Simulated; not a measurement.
A nudged elastic band was laid between two geometries of BF2H3O + H2O (10 atoms, charge 0, multiplicity 1).

All numbers below come from an electronic-structure code, RKS PBE0-D4/cc-pVDZ.

| Item | Value |
| --- | --- |
| movable images | 5 |
| climbing image | yes |
| spring | 5.0 eV/Å² |
| optimiser | quadratic models (default) |
| start path | through a guess of the saddle point |
| force threshold | 0.03 eV/Å |
| iteration limit | 60 |
| end points | relaxed |

Image 0:

```xyz
10
Properties=species:S:1:pos:R:3
B -0.375 -0.112 -1.230
H 0.534 -0.449 -1.957
F -1.452 0.527 -1.802
F -0.789 -1.117 -0.321
H 0.438 0.626 0.649
O 0.232 1.052 -0.254
H -0.032 -0.998 1.334
O 0.541 -0.380 1.831
H -0.495 1.678 -0.115
H 1.398 -0.827 1.866
```

Image 6:

```xyz
10
Properties=species:S:1:pos:R:3
B -0.275 0.476 -1.171
H -0.902 -1.973 0.321
F 0.998 0.192 -1.427
F -1.222 -0.100 -1.909
H 0.729 0.600 1.349
O -0.557 1.368 -0.195
H -0.361 -1.617 0.730
O 1.243 -0.190 1.564
H -1.507 1.487 -0.080
H 1.854 -0.243 0.818
```

(1) What changes between the two ends?

(2) Give the energies along the band, and the barrier.

(3) What is the geometry of the highest image?

(4) What are the harmonic wavenumbers there?

The band took 27 iterations and of the order of 7 core-minutes.

Results:

(1) Bonds broken: B1–H2, H5–O6, H7–O8. Bonds formed: H2–H7, H5–O8. BF2H3O + H2O becomes BF2HO + H2 + H2O.

(2) The forces met the threshold. The highest image is number 3 of 0 to 6, 72.7 kJ/mol above the first end and 87.7 kJ/mol above the last; the last end lies 15.0 kJ/mol below the first. A vibrational analysis at the climbing image gives one clearly imaginary mode, 736i cm⁻¹: a first-order saddle point. The orbitals stay closed-shell, which can raise the energy where a bond breaks towards radicals; this wasn't checked here.

```
image  path coordinate (Å)  energy (kJ/mol)  B1–H2 (Å)  H5–O6 (Å)  H7–O8 (Å)
    0                 0.00              0.0       1.21       1.02       0.98
    1                 1.85             14.9       1.22       1.01       0.97
    2                 3.69             20.1       1.23       1.01       0.97
    3                 5.54             72.7       1.36       1.48       1.16
    4                 6.17             16.9       1.88       1.79       1.76
    5                 6.81            -11.8       2.43       2.03       2.16
    6                 7.44            -15.0       2.94       2.15       2.30
```

(3) 
```xyz
10
Properties=species:S:1:pos:R:3
B -0.509 -0.012 -0.824
H -0.531 -1.163 -0.093
F 0.677 -0.070 -1.539
F -1.666 -0.038 -1.551
H 0.549 0.474 1.033
O -0.427 1.112 0.122
H 0.298 -0.954 0.582
O 1.078 -0.406 1.247
H -1.308 1.408 0.378
H 1.840 -0.351 0.645
```

(4) 736i, 75, 281, 344, 395, 453, 555, 568, 586, 652, 930, 982, 1000, 1146, 1245, 1320, 1435, 1610, 1676, 1710, 1956, 2614, 3786, 3878 cm⁻¹.

Time of the run: 3.8 min on 2 threads of AMD EPYC 7B13 (Zen 3), on a shared host, peak memory 0.21 GiB.
